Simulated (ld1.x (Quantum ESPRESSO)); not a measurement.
Logarithmic derivatives: fermium, RRKJ

ld1.x (Quantum ESPRESSO) 7.5 input, shortened:

```
&input
   title='Fm', zed=100., rel=2, dft='PZ', iswitch=3,
   config='[Rn] 5f12 6d0 7s2 7p0', rel_dist='average'
 /
 &inputp
   pseudotype=2, tm=.false., rho0=0.01, lloc=-2, rcloc=2.15,
   nlcc=.false.
 /
4
6S  1  0   2.00   0.00  1.45  1.45  0.0
6P  2  1   6.00   0.00  2.25  2.25  0.0
6D  3  2   0.00   0.00  3.60  3.60  0.0
5F  4  3  12.00   0.00  1.15  1.15  0.0
 &test
   configts(1)='5f12 6s2 6p6 6d0 7s2 7p0'
 /
```

Open shells are filled in proportion to 2j + 1 (rel_dist='average').

Occupied shells without a wave of their own: 7s. They enter only through the test configuration that unscreens the potential.

The phase is arctan(r·u′/u) with u = r·R(r), unwrapped; energies in Ry, scanned from -6 to 5 Ry. A pole is an energy at which the radial function vanishes at the test radius. The pseudo phase is shifted by a multiple of π to meet the all-electron one at the reference energy, and phase errors are pseudo minus all-electron; the curves can meet again beyond the range given. Levels narrower than the energy grid can be missing from the lists of poles. n/a: not evaluated, since a narrow level or a reset projector energy made the automatic matching unsafe.

```tsv
channel	radius (bohr)	reference energy (Ry)	poles, all-electron	poles, pseudo	unbroken range about the reference energy with phases within 0.05 rad	phase error 1 Ry above the reference energy (rad)
s	3.91	-4.41	0.39, 4.32	0.18, 2.13	below -0.7	+0.000
p1/2	3.91	-2.69	1.04	1.02	n/a	n/a
p3/2	3.91	-1.61	-1.59, 1.60	-1.59, 1.49	below 0.1	-0.002
d3/2	3.91	-0.07	0.25, 3.09	0.25, 3.15	below 1.1	+0.020
d5/2	3.91	-0.04	0.34, 3.24	0.35, 2.57	below 1.3	+0.001
f5/2	3.91	-0.45	2.14	2.24	n/a	n/a
f7/2	3.91	-0.30	-0.29, 2.17	-0.29, 2.27	below 0.8	+0.021
```

A Bessel basis up to 400 Ry misses an occupied level by 0.05 Ry, so cutoffs and ghosts were not judged. The potential misses its own reference levels by up to 0.5 eV.

Phases in the d3/2 channel:

| E (Ry) | all-electron | pseudo |
| --- | --- | --- |
| -6.00 | 1.466 | 1.466 |
| -5.74 | 1.464 | 1.464 |
| -5.48 | 1.461 | 1.461 |
| -5.22 | 1.458 | 1.458 |
| -4.96 | 1.456 | 1.456 |
| -4.70 | 1.452 | 1.452 |
| -4.44 | 1.449 | 1.449 |
| -4.18 | 1.445 | 1.445 |
| -3.92 | 1.441 | 1.441 |
| -3.66 | 1.436 | 1.436 |
| -3.40 | 1.431 | 1.431 |
| -3.14 | 1.425 | 1.425 |
| -2.88 | 1.419 | 1.419 |
| -2.62 | 1.411 | 1.411 |
| -2.36 | 1.402 | 1.402 |
| -2.10 | 1.392 | 1.392 |
| -1.84 | 1.379 | 1.379 |
| -1.58 | 1.362 | 1.362 |
| -1.32 | 1.341 | 1.341 |
| -1.06 | 1.310 | 1.310 |
| -0.80 | 1.261 | 1.261 |
| -0.54 | 1.163 | 1.164 |
| -0.28 | 0.833 | 0.834 |
| -0.02 | -1.022 | -1.022 |
| 0.24 | -1.562 | -1.560 |
| 0.50 | -1.717 | -1.712 |
| 0.76 | -1.842 | -1.831 |
| 1.02 | -2.033 | -2.003 |
| 1.28 | -2.542 | -2.421 |
| 1.54 | -3.744 | -3.546 |
| 1.80 | -4.304 | -4.236 |
| 2.06 | -4.492 | -4.461 |
| 2.32 | -4.584 | -4.565 |
| 2.58 | -4.641 | -4.627 |
| 2.84 | -4.681 | -4.671 |
| 3.10 | -4.714 | -4.706 |
| 3.36 | -4.743 | -4.737 |
| 3.62 | -4.772 | -4.768 |
| 3.88 | -4.804 | -4.804 |
| 4.14 | -4.842 | -4.850 |
| 4.40 | -4.897 | -4.922 |
| 4.66 | -4.988 | -5.075 |
| 4.92 | -5.194 | -5.634 |

The run behind this needed 3.8 s on one thread (processor not recorded).
